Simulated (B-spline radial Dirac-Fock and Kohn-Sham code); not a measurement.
# Magnetic form factor of the 4f shell of Cm³⁸⁺

System: the Cm³⁸⁺ ion in the configuration 1s2 2s2 2p6 3s2 3p6 3d10 4s2 4p6 4d10 4f12.

These are calculated numbers from a radial B-spline solver; the model is Dirac-Fock orbitals of the configuration average with a finite nucleus. ⟨j_K⟩ is the integral of the 4f radial density with the spherical Bessel function j_K(4πsr), s = sin θ/λ.

Hund's rules give S = 1, L = 5, J = 6 for 4f12, so g = 1.167, and the dipole approximation is F = ⟨j0⟩ + C₂⟨j2⟩ with C₂ = (2 − g)/g = 0.714.

```
s (Å⁻¹)    ⟨j0⟩    ⟨j2⟩    ⟨j4⟩    ⟨j6⟩  F (dipole)
      0  1.0000  0.0000  0.0000  0.0000      1.0000
   0.08  0.9949  0.0020  0.0000  0.0000      0.9964
    0.1  0.9921  0.0032  0.0000  0.0000      0.9943
   0.13  0.9866  0.0053  0.0000  0.0000      0.9904
   0.15  0.9823  0.0071  0.0000  0.0000      0.9873
   0.19  0.9717  0.0113  0.0001  0.0000      0.9797
   0.23  0.9588  0.0163  0.0001  0.0000      0.9704
   0.28  0.9395  0.0239  0.0002  0.0000      0.9566
   0.34  0.9121  0.0345  0.0005  0.0000      0.9367
   0.42  0.8689  0.0509  0.0011  0.0000      0.9052
   0.51  0.8127  0.0717  0.0023  0.0000      0.8639
   0.63  0.7283  0.1016  0.0051  0.0002      0.8008
   0.77  0.6217  0.1367  0.0102  0.0005      0.7194
   0.94  0.4903  0.1749  0.0197  0.0014      0.6152
   1.15  0.3390  0.2095  0.0357  0.0038      0.4886
    1.4  0.1908  0.2276  0.0585  0.0091      0.3534
```

Radial moments of the shell: ⟨r²⟩ = 0.1079, ⟨r⁴⟩ = 0.01907, ⟨r⁶⟩ = 0.005034 in powers of bohr.
